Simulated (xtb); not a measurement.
xtb input:

```bash
xtb mol.xyz --gfn 2 --sp --chrg 0 --uhf 0
```
mol.xyz:
```
20

C      0.63147764     0.55257028     1.34415246
C      0.22064801     1.55346205     0.22116487
N     -0.33727837     0.82170106    -0.92193795
C     -1.51022788     0.06108787    -0.47573501
C     -1.09939825    -0.93980390     0.64725258
N      0.33727837    -0.82170106     0.92193795
C      1.08416505    -1.11410403    -0.30692365
C      0.67333542    -0.11321227    -1.42991125
H      0.08791723     0.74830099     2.27082773
H      1.69838145     0.61974775     1.56708506
H      1.07757122     2.13220888    -0.12987674
H     -0.53289300     2.26076211     0.57386594
H     -2.26199078     0.76992103    -0.12231803
H     -1.92811593    -0.45931714    -1.34005191
H     -1.64118055    -0.74254010     1.57464377
H     -1.30730570    -1.97177826     0.35690989
H      2.15060382    -1.04521441    -0.08229493
H      0.87401445    -2.14589934    -0.59628613
H      0.25320422    -0.63343822    -2.29324793
H      1.52979359     0.46724671    -1.77925672
```

Problem. What final total energy does it print?

Solution. -24.82313 Eh (GFN2-xTB).
